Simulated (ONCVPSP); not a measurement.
**What one change does to a pseudopotential (francium, ONCV)**

ONCVPSP 4.0.1 input, shortened (lines: element, Z, core and valence counts, functional; n l f; lmax; l rc ep ncon nbas qcut; lloc lpopt rc5 dvloc0; l nproj debl; icmod fcfact rcfact), LDA (Perdew-Wang 92), scalar-relativistic:

```
  Fr 87.00   13    3  -001012      upf
    1    0    2.00
    2    0    2.00
    2    1    6.00
    3    0    2.00
    3    1    6.00
    3    2   10.00
    4    0    2.00
    4    1    6.00
    4    2   10.00
    4    3   14.00
    5    0    2.00
    5    1    6.00
    5    2   10.00
    6    0    2.00
    6    1    6.00
    7    0    1.00
    2
    0    2.90    0.00    4    8    5.30
    1    3.25    0.00    4    7    3.40
    2    2.50    0.12    3    6    4.50
    4    5    1.95    4.00
    0    2    3.80
    1    2    0.90
    2    1    1.70
    3    4.75    1.10
```

Change: core correction Teter function, fcfact 4.75, rcfact 1.62.

Cutoffs: the cutoffs (Ha) at which the residual kinetic energy of the hardest occupied pseudo-wave falls to 1 and 0.1 mHa per electron; they do not see the model core or the augmentation charge, which bear on the density cutoff. Errors are all-electron minus pseudo energies relative to the spin-unpolarised reference configuration.

Question: Predict the effect on cutoff, ghosts and configuration errors.

Answer: The potential gets neither clearly harder nor softer (7.5 Ha and 9.2 Ha → 7.5 Ha and 9.2 Ha); of the 4 tests that both files solve, the error grows in 3 and shrinks in 0 by more than 15 % and 0.3 meV (median size 0.2 → 1.0 meV); neither file shows a bound ghost. A model core, the more so a compact one, raises the density cutoff, which this test does not measure.

```tsv
quantity	base	changed
cutoff, loose	7.5 Ha	7.5 Ha
cutoff, tight	9.2 Ha	9.2 Ha
bound ghosts	none	none
GHOST(+) flags under 300 eV	s at 134.8 eV	s at 134.8 eV
error for 6s2 6p6 7s0, meV [ΔE 4.19 eV]	-0.2	-1.4
error for 6s2 6p6 7s0.5, meV [ΔE 1.63 eV]	-0.1	-0.2
error for 6s2 6p6 7s0 7p1, meV [ΔE 1.73 eV]	+0.2	-0.6
error for 6s1 6p6 7s1, meV [ΔE 33.59 eV]	-55	-85
s: phases at 2.95 bohr within 0.05 rad from the reference energy up to (Ha; the scan ends near 5)	3.0	3.0
p: phases at 3.31 bohr within 0.05 rad from the reference energy up to (Ha; the scan ends near 5)	2.8	2.8
d: phases at 2.54 bohr within 0.05 rad from the reference energy up to (Ha; the scan ends near 5)	1.6	1.6
rms error of d²Exc/dni dnj with the model core, mHa	2.67	1.67
```

Of two timed runs behind this, the shorter needed 4.7 s of wall time and the longer 4.8 s, on one thread (processor not recorded).
